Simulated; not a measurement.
The numbers below are computed, except where a source is named.
The protactinium ion Pa12+, configuration [Xe] 4f14 5d9 6s2 (not the ground configuration). Level of theory: scalar-relativistic Kohn-Sham, BLYP, spin-polarised, spherical densities, finite nucleus; open shells are filled with parallel spins first (spin-orbit coupling, left out, can overturn this in heavy ions); Fermi nuclear charge, rms radius 5.6995 fm (a radial shooting solver on a logarithmic mesh with Libxc functionals).

X-ray form factor f0, the Fourier transform of the density (f0(0) = 79):

| sin(theta)/lambda (1/angstrom) | f0 (electrons) |
|---|---|
| 0.05 | 78.605 |
| 0.1 | 77.448 |
| 0.15 | 75.615 |
| 0.2 | 73.229 |
| 0.25 | 70.440 |
| 0.3 | 67.397 |
| 0.4 | 61.079 |
| 0.5 | 55.068 |
| 0.6 | 49.738 |
| 0.8 | 41.237 |
| 1 | 34.885 |
| 1.25 | 28.703 |
| 1.5 | 23.802 |
| 2 | 17.315 |

Cost: the run behind this took 0.28 s (wall time) on one thread (processor not recorded).
